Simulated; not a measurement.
The numbers below are computed, except where a source is named.
Problem. The uranium ion U5+ is in [Rn] 5f1. Code: a radial shooting solver on a logarithmic mesh with Libxc functionals. Model: scalar-relativistic Kohn-Sham, PBEsol, spin-polarised, spherical densities, finite nucleus; Fermi nuclear charge, rms radius of each element as measured or else 0.836 A^(1/3) + 0.57 fm. Open shells are filled with parallel spins first. One electron is removed from 6s, 6p, 5f, 5d in turn, with full relaxation. Which removal costs least, and what does each cost?

Solution. 5f 63.647 eV; 6p 77.717 eV; 6s 105.76 eV; 5d 164.10 eV. The 5f electron leaves first.

Timing: 5 timed runs behind this took 0.31 to 0.33 s of wall time each (median 0.32 s), on one thread (processor not recorded).
